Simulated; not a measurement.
Reactions of CH₄FNSi (`FC1N[SiH2]1`).

Program: an electronic-structure code. Geometries: PBE0-D4/def2-TZVP. ΔE: electronic, gas phase. CCSD(T)/CBS is the MP2 limit (def2-TZVPP, def2-QZVPP) plus CCSD(T) − MP2 in def2-TZVPP, frozen cores. This one scheme is used for every species, atoms too. DFT in def2-TZVPP. No spin–orbit coupling; open shells (•) take unrestricted orbitals. Spin–orbit coupling would lower the free atoms: a little for C, F, Si. Elements past krypton have def2 core potentials. For Sn outer-core shells are correlated without core-valence functions, so the limit isn't a true one: a few kJ/mol of doubt a bond, and 10 to 20 or more in all where bonds break to atoms. One conformer a species, not always the lowest.

| reaction | PBE0-D4 (eV) | CCSD(T)/CBS(def2) (eV) |
| --- | --- | --- |
| `FC1N[SiH2]1` + H₂S → `SC1N[SiH2]1` + H–F | -0.30 | -0.40 |
| `FC1N[SiH2]1` → `F[SiH]1CN1` | -1.99 | -2.16 |
| `FC1N[SiH2]1` → `N=C[SiH2]F` | -1.86 | -2.18 |
| `FC1N[SiH2]1` + `[CH3][SnH]([CH3])[AlH2]` → `F[C@H]1N[Si@@H]1[AlH2]` + `[CH3][SnH2][CH3]` | 0.22 | 0.30 |
| `FC1N[SiH2]1` → C• + F• + 4 H• + N• + Si• | 28.49 | 28.41 |
| `FC1N[SiH2]1` → `N=C(F)[SiH3]` | -0.36 | -0.47 |
| `FC1N[SiH2]1` + H₂O → `OC1N[SiH2]1` + H–F | 0.11 | 0.07 |
| `FC1N[SiH2]1` → `C=N[SiH2]F` | -2.48 | -2.81 |

Largest T1 diagnostic: 0.015, for `F[C@H]1N[Si@@H]1[AlH2]`.

Wall times of runs on species here (2 to 11 atoms): CCSD(T)/def2-QZVPP single point (3 runs), 0.75 to 8 s each on 2 threads; PBE0-D4/def2-TZVP vibrational analysis (12 runs), 0.8 s to 2.8 min each on 2 to 4 threads. They ran on various Arm Neoverse and Intel Xeon processors (where recorded). Some hosts were shared with other jobs. The program was a development build.
